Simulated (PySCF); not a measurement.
Isomers of C6H13OP, mass 132.070 u with the commonest isotopes. Method: PBE0/pcSseg-1 in PySCF (dipole) on a GFN2-xTB geometry, gas phase. One conformer each, none proved a minimum here; rigid rotors.

Question: Order these by rotational constant B, smallest first.
A. `[CH3:1][C@@H:2]1[CH2:3][CH2:4][CH2:5][CH2:6][P@H:7]1=[O:8]` with C1–C2–C3–C4 180°, C2–C3–C4–C5 67°, C3–C4–C5–C6 -66°, C4–C5–C6–P7 57°
B. `[CH3:1][CH2:2][C@H:3]1[CH2:4][P@:5]([CH3:6])(=[O:7])[CH2:8]1` with C1–C2–C3–C4 69°, C2–C3–C4–P5 136°, C3–C4–P5–C6 -119°, C4–P5–C8–C3 11°, C2–C3–C8–P5 -136°
C. `[CH2:1]=[CH:2][CH2:3][P:4]([CH3:5])[CH2:6][O:7][CH3:8]` with C1–C2–C3–P4 -109°, C2–C3–P4–C5 -74°, C3–P4–C6–O7 49°, P4–C6–O7–C8 -177°
D. `[CH3:1][CH2:2][P:3]1[CH2:4][CH2:5][O:6][CH2:7][CH2:8]1` with C1–C2–P3–C4 173°, C2–P3–C4–C5 -156°, P3–C4–C5–O6 65°, C4–C5–O6–C7 -66°, C5–O6–C7–C8 66°

Answer: C (881.5 MHz), B (937.4 MHz), D (1110 MHz), A (1726 MHz).

Question: Order these by radius of gyration √(Σ m r²/M), largest first.
A. `[CH2:1]=[CH:2][CH2:3][P:4]([CH3:5])[CH2:6][O:7][CH3:8]` with C1–C2–C3–P4 -109°, C2–C3–P4–C5 -74°, C3–P4–C6–O7 49°, P4–C6–O7–C8 -177°
B. `[CH3:1][CH2:2][C@H:3]1[CH2:4][P@:5]([CH3:6])(=[O:7])[CH2:8]1` with C1–C2–C3–C4 69°, C2–C3–C4–P5 136°, C3–C4–P5–C6 -119°, C4–P5–C8–C3 11°, C2–C3–C8–P5 -136°
C. `[CH2:1]=[CH:2][P:3]([CH3:4])[CH2:5][CH2:6][O:7][CH3:8]` with C1–C2–P3–C4 164°, C2–P3–C5–C6 -165°, P3–C5–C6–O7 -38°, C5–C6–O7–C8 172°
D. `[CH3:1][CH2:2][P:3]1[CH2:4][CH2:5][O:6][CH2:7][CH2:8]1` with C1–C2–P3–C4 173°, C2–P3–C4–C5 -156°, P3–C4–C5–O6 65°, C4–C5–O6–C7 -66°, C5–O6–C7–C8 66°
E. `[CH3:1][C@@H:2]1[CH2:3][CH2:4][CH2:5][CH2:6][P@H:7]1=[O:8]` with C1–C2–C3–C4 180°, C2–C3–C4–C5 67°, C3–C4–C5–C6 -66°, C4–C5–C6–P7 57°

Answer: A (2.295 Å), C (2.221 Å), B (2.160 Å), D (2.078 Å), E (1.941 Å).

Question: Order these by rotational constant A, largest first.
A. `[CH2:1]=[CH:2][CH2:3][P:4]([CH3:5])[CH2:6][O:7][CH3:8]` with C1–C2–C3–P4 -109°, C2–C3–P4–C5 -74°, C3–P4–C6–O7 49°, P4–C6–O7–C8 -177°
B. `[CH2:1]=[CH:2][P:3]([CH3:4])[CH2:5][CH2:6][O:7][CH3:8]` with C1–C2–P3–C4 164°, C2–P3–C5–C6 -165°, P3–C5–C6–O7 -38°, C5–C6–O7–C8 172°
C. `[CH3:1][C@@H:2]1[CH2:3][CH2:4][CH2:5][CH2:6][P@H:7]1=[O:8]` with C1–C2–C3–C4 180°, C2–C3–C4–C5 67°, C3–C4–C5–C6 -66°, C4–C5–C6–P7 57°
D. `[CH3:1][CH2:2][P:3]1[CH2:4][CH2:5][O:6][CH2:7][CH2:8]1` with C1–C2–P3–C4 173°, C2–P3–C4–C5 -156°, P3–C4–C5–O6 65°, C4–C5–O6–C7 -66°, C5–O6–C7–C8 66°
E. `[CH3:1][CH2:2][C@H:3]1[CH2:4][P@:5]([CH3:6])(=[O:7])[CH2:8]1` with C1–C2–C3–C4 69°, C2–C3–C4–P5 136°, C3–C4–P5–C6 -119°, C4–P5–C8–C3 11°, C2–C3–C8–P5 -136°

Answer: E (3672 MHz), D (3483 MHz), B (3317 MHz), A (2888 MHz), C (2237 MHz).

```tsv
SMILES	point group	Ia (u·Å²)	Ib (u·Å²)	Ic (u·Å²)	κ	μa (D)	μb (D)	μc (D)
C[C@@H]1CCCC[P@H]1=O	C1	225.90	292.78	476.87	0.13	3.86	1.90	0.71
CC[C@H]1C[P@](C)(=O)C1	C1	137.64	539.13	555.50	-0.98	2.73	3.15	0.20
C=CCP(C)COC	C1	174.97	573.29	642.93	-0.91	1.84	0.57	0.22
CCP1CCOCC1	C1	145.11	455.45	540.12	-0.86	1.03	0.15	0.43
C=CP(C)CCOC	C1	152.36	534.51	616.17	-0.90	1.33	0.83	0.93
```

Timing: 5 timed runs behind this (PBE0/pcSseg-1 NMR shielding; inputs of 21 atoms) took 37 s to 2.2 min of wall time each (median 90 s), on one thread of Arm Neoverse V1 (where recorded). Some hosts were shared, so the times are rough.
